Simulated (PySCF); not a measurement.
Cl₂Hg, triplet, at a GFN2-xTB geometry (a triangle with the two Cl closer to each other than to Hg, far from the linear shape of the ground-state molecule) (a higher spin typed on purpose: for a closed-shell molecule this is an excited state) (core potentials on Hg).

Here is a job for PySCF.
```python
from pyscf import gto, scf, dft

mol = gto.M(
    atom='''
Hg   -0.52262276    0.06185863   -0.51025056
Cl    2.16280555    0.08435262    0.27273084
Cl    0.29659568   -0.37545207    2.12844827
''',
    basis='def2-svpd',
    ecp={'Hg': 'def2-svpd'},
    spin=2,
    verbose=4,
)

mf = dft.UKS(mol)
mf.xc = 'lda,vwn'
mf = mf.density_fit(auxbasis='def2-universal-jkfit')
mf.kernel()
mf.analyze()
```

Problem. What does this run give for the <S^2>, number of basis functions, HOMO energy, total energy?

Solution. 
* **<S^2>**: 2.002
* **number of basis functions**: 89
* **HOMO energy**: -7.05 eV
* **total energy**: -1070.3907 Eh

These values belong to the state on which the SCF converged, which isn't shown to be the lowest.
